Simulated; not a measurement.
```yaml
crystal:
  periodic: [false, false, false]
  atoms:
    - {symbol: C, position_ang: [0.068583, -1.412617, 1.780224]}
    - {symbol: C, position_ang: [0.028860, -0.522394, 0.648737]}
    - {symbol: N, position_ang: [-0.002555, 0.183860, -0.248059]}
    - {symbol: Ga, position_ang: [-0.054749, 1.470190, -1.864913]}
    - {symbol: Cl, position_ang: [2.045504, 1.667449, -2.274681]}
    - {symbol: Cl, position_ang: [-1.031438, 3.168088, -0.981051]}
    - {symbol: Cl, position_ang: [-1.207081, 0.306996, -3.256414]}
    - {symbol: H, position_ang: [0.200419, -2.438369, 1.432319]}
    - {symbol: H, position_ang: [0.901956, -1.139232, 2.429354]}
    - {symbol: H, position_ang: [-0.866401, -1.335271, 2.337383]}
basis:
  gaussian: {orbitals: def2-SVPD, point_charges: [{charge: 2.00, position_ang: [6.583, 0.215, -0.638]}]}
total_charge: -1
magnetization: {spin_polarized: true, initial_magnetization: 1}
hamiltonian: {xc: {name: PBEsol}}
charge: 1
output: {forces: true}
```

```sh
$ dft run in.yaml --threads 4 --pin off --events-out ev --progress --plain --max-ram 11315MiB
```

Problem. How does the program answer? (Estimate.)

Solution. The program gave: The program refused the input.
```
Error: YAML parse error: error: line 19 column 1: unknown field `charge`, expected one of crystal, accuracy, basis, kpoints, hamiltonian, magnetization, projection, total_charge, correlation, batch, efield, external_charges, scf, relax, neb, saddle, md, ramp, phonons, dielectric, real_time, elastic, magnetic_configurations, gw, evaluate, workflow, output, checkpoint, execution
17 | magnetization: {spin_polarized: true, initial_magnetization: 1}
18 | hamiltonian: {xc: {name: PBEsol}}
19 | charge: 1
20 | output: {forces: true}
```
